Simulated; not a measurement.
Reactions of `N#CCOCF`.

Computed with an electronic-structure code on PBE0-D4/def2-TZVP structures; ΔE is electronic, products minus reactants. CCSD(T)/CBS adds triple-zeta CCSD(T) − MP2 to the extrapolated MP2 energy (def2 sets, frozen cores). This one scheme is used for every species. DFT in def2-TZVPP. Each species was taken in one conformer, which may not be the lowest.

```
                                             reaction  B2PLYP (kJ/mol)  CCSD(T)/CBS(def2) (kJ/mol)
`N#CCOCF` + `OC(F)[SiH3]` → `N#COC(F)[SiH3]` + `COCF`               64                          71
              `N#CCOCF` + ethanol → `CCOCC#N` + `OCF`              -11                         -12
                    `N#CCOCF` + H–F → `N#CCF` + `OCF`                8                          17
             `N#CCOCF` + ethylene → `C=CCOCF` + `C#N`                2                          -3
                `N#CCOCF` + `OBO` → `N#COBO` + `COCF`               69                          76
```

Largest T1 diagnostic: 0.015, for `N#COBO`.

Wall times of runs on species here: CCSD(T)/def2-TZVPP single point (14 runs), 0.25 s to 7.5 min each. They ran on 2 to 4 threads of various AMD EPYC and Arm Neoverse processors (where recorded), plus one NVIDIA H100 GPU for one of the runs. Some shared hosts and GPUs; development build.
